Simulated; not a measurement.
Reaction (ligand exchange at a Ge–S bond): `[OH][Ge][SH]` + CH₃OH → `C[O][Ge][OH]` + H₂S

Program: an electronic-structure code. Geometries: PBE0-D4/def2-TZVP. ΔE: electronic, gas phase. CBS: MP2 limit from def2 TZ/QZ plus the TZ coupled-cluster correction, frozen cores. This one scheme is used for every species. DFT in def2-TZVPP. For Ge outer-core shells are correlated without core-valence functions, which leaves a few kJ/mol of doubt a bond. Scalar relativity is left out up to krypton. One conformer a species, not always the lowest.

```csv
level,ΔE (kJ/mol)
ωB97X-V,-1.8
PBE,11.8
MP2/def2-TZVPP,-1.7
MP2/def2-QZVPP,0.0
```

(1) What does CCSD(T)/CBS give? (Best estimate.)

Largest T1 diagnostic among the species: 0.015.

Results:

(1) The calculation gave: +1.8 kJ/mol. The listed levels differ from it by -3.6, 10.0, -3.5, -1.8 kJ/mol.

In def2-TZVPP, CCSD(T) changes the Hartree–Fock value by −5.6 kJ/mol (the triples alone add −0.2 kJ/mol) and MP2 changes it by −5.4 kJ/mol.

CCSD(T)/CBS has its own doubt, a few kJ/mol and more with outer-core shells, so smaller differences from it don't rank the levels.

Wall-clock times of runs on species here (3 to 8 atoms): PBE0-D4/def2-TZVPP single point (4 runs), 0.25 to 3.2 s each; PBE0-D4/def2-TZVP vibrational analysis (3 runs), 2.9 to 52 s each. They ran on 2 threads of AMD EPYC 7R13 (where recorded). Some hosts were shared with other jobs. The program was a development build.
